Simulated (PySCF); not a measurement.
The aim was a calculation of C2H4O2, charge -1, doublet, geometry from GFN2-xTB (a state made from the parent by changing its charge; the spin is typed, not shown lowest) with HF/cc-pVDZ in PySCF.

Input for PySCF:
```python
from pyscf import gto, scf

mol = gto.Mole()
mol.atom = '''
    C    -1.35694313   -0.34695005   -0.01470161
    O    -0.11621097   -0.92096213   -0.20521993
    C     1.01595326    0.07657087   -0.15725667
    O     0.77579441    1.25696160    0.28556146
    H    -1.96902920   -0.39407010   -0.93383438
    H    -1.90675889   -0.86419747    0.79042516
    H    -1.21390419    0.70871758    0.26674643
    H     1.85896390   -0.51617084    0.26568012
'''
mol.basis = 'cc-pvdz'
mol.charge = -1
mol.spin = 1
mol.verbose = 4
mol.build()

mf = scf.UHF(mol)
mf.max_cycles = 200
mf.conv_tol = 1e-2
mf.kernel()
mf.analyze()
```

What the program printed (banner, timings and long lists left out):

```
PySCF version 2.14.0

[INPUT] verbose = 4
[INPUT] num. atoms = 8
[INPUT] num. electrons = 33
[INPUT] charge = -1
[INPUT] spin (= nelec alpha-beta = 2S) = 1
[INPUT] symmetry False subgroup None
[INPUT] Mole.unit = angstrom
[INPUT] Symbol           X                Y                Z      unit          X                Y                Z       unit  Magmom
[...]
nuclear repulsion = 118.395695837359
number of shells = 32
number of NR pGTOs = 132
number of NR cGTOs = 76
basis = cc-pvdz
ecp = {}

******** <class 'pyscf.scf.uhf.UHF'> ********
method = UHF
initial guess = minao
damping factor = 0
level_shift factor = 0
DIIS = <class 'pyscf.scf.diis.CDIIS'>
diis_start_cycle = 1
diis_space = 8
diis_damp = 0
SCF conv_tol = 0.01
SCF conv_tol_grad = None
SCF max_cycles = 50
direct_scf = True
direct_scf_tol = 1e-13
number electrons alpha = 17  beta = 16
<class 'pyscf.scf.uhf.UHF'> does not have attributes  max_cycles
Set gradient conv threshold to 0.1
init E= -227.985809570555

cycle= 1 E= -227.566587167794  delta_E= 0.419  |g|= 0.563  |ddm|= 1.93
cycle= 2 E= -227.653439634573  delta_E= -0.0869  |g|= 0.372  |ddm|= 0.677
cycle= 3 E= -227.705087435596  delta_E= -0.0516  |g|= 0.0491  |ddm|= 0.279
cycle= 4 E= -227.7072397631  delta_E= -0.00215  |g|= 0.0228  |ddm|= 0.0827
Extra cycle  E= -227.707581499674  delta_E= -0.000342  |g|= 0.0149  |ddm|= 0.0369
converged SCF energy = -227.707581499674  <S^2> = 0.75943113  2S+1 = 2.009409
**** SCF Summaries ****
Total Energy =                        -227.707581499673665
Nuclear Repulsion Energy =             118.395695837358730
One-electron Energy =                 -555.028671953263483
Two-electron Energy =                  208.925394616231046
Two-electron Coulomb Energy =          237.452389283675416
DFT Exchange-Correlation Energy =      -28.526994667444370
**** MO energy ****
                             alpha | beta                alpha | beta
[...]
To work with the spin densities directly, `use mulliken_meta_spin()` only printing them here.

 ** Mulliken spin pop alpha/beta on meta-lowdin orthogonal AOs **
 ** Mulliken Spin Density (per AO)  **
spin_pop of  0 C 1s        0.00000
spin_pop of  0 C 2s       -0.00105
spin_pop of  0 C 3s        0.00001
spin_pop of  0 C 2px      -0.00077
spin_pop of  0 C 2py      -0.00016
spin_pop of  0 C 2pz      -0.00157
spin_pop of  0 C 3px       0.00033
spin_pop of  0 C 3py       0.00007
spin_pop of  0 C 3pz       0.00018
spin_pop of  0 C 3dxy      0.00002
spin_pop of  0 C 3dyz      0.00003
[...]
spin_pop of  2 C 3dz^2    -0.00002
spin_pop of  2 C 3dxz      0.00020
spin_pop of  2 C 3dx2-y2   -0.00002
spin_pop of  3 O 1s       -0.00000
spin_pop of  3 O 2s        0.00788
spin_pop of  3 O 3s        0.00020
spin_pop of  3 O 2px       0.00086
spin_pop of  3 O 2py      -0.00317
spin_pop of  3 O 2pz       0.21086
spin_pop of  3 O 3px      -0.00035
spin_pop of  3 O 3py      -0.00018
spin_pop of  3 O 3pz       0.00168
spin_pop of  3 O 3dxy     -0.00002
spin_pop of  3 O 3dyz     -0.00032
spin_pop of  3 O 3dz^2    -0.00009
spin_pop of  3 O 3dxz     -0.00000
spin_pop of  3 O 3dx2-y2   -0.00006
spin_pop of  4 H 1s        0.00145
spin_pop of  4 H 2s        0.00033
spin_pop of  4 H 2px       0.00000
spin_pop of  4 H 2py      -0.00001
spin_pop of  4 H 2pz      -0.00002
spin_pop of  5 H 1s        0.00369
spin_pop of  5 H 2s        0.00013
spin_pop of  5 H 2px      -0.00000
spin_pop of  5 H 2py       0.00002
spin_pop of  5 H 2pz      -0.00001
spin_pop of  6 H 1s        0.00069
spin_pop of  6 H 2s        0.00018
spin_pop of  6 H 2px      -0.00002
spin_pop of  6 H 2py      -0.00001
spin_pop of  6 H 2pz      -0.00002
spin_pop of  7 H 1s        0.03162
spin_pop of  7 H 2s        0.00060
spin_pop of  7 H 2px       0.00027
spin_pop of  7 H 2py      -0.00006
spin_pop of  7 H 2pz      -0.00005
 ** Mulliken Spin Density (per atom)  **
spin density of  0 C =     -0.00279
spin density of  1 O =      0.04290
spin density of  2 C =      0.70380
spin density of  3 O =      0.21729
spin density of  4 H =      0.00176
spin density of  5 H =      0.00384
spin density of  6 H =      0.00083
spin density of  7 H =      0.03238
 ** Mulliken pop alpha/beta on meta-lowdin orthogonal AOs **
 ** Mulliken pop       alpha | beta **
In total            17.00000 | 16.00000
 ** Mulliken atomic charges   ( Nelec_alpha | Nelec_beta ) **
charge of  0C =     -0.00096  (     2.99908      3.00188 )
charge of  1O =     -0.54778  (     4.29534      4.25244 )
charge of  2C =      0.18003  (     3.26188      2.55809 )
charge of  3O =     -0.75210  (     4.48469      4.26740 )
charge of  4H =      0.02080  (     0.49048      0.48872 )
charge of  5H =      0.02454  (     0.48965      0.48581 )
charge of  6H =      0.09180  (     0.45452      0.45369 )
charge of  7H =     -0.01634  (     0.52436      0.49198 )

WARN: System has nonzero charge -1; the dipole moment is origin-dependent.
Location of origin: [0. 0. 0.]

Dipole moment(X, Y, Z, Debye): -2.58694, -1.83459,  0.02070
```

Problem. Find the mistake and give the fix.

Solution. mf.max_cycles is no attribute (max_cycle is), and conv_tol is loose. The run ends without an error, but with the wrong result: -227.70758 Eh against -227.70782 Eh for the correct input (0.152 kcal/mol). Mend: drop both lines.
```diff
 mf = scf.UHF(mol)
-mf.max_cycles = 200
-mf.conv_tol = 1e-2
 mf.kernel()
```
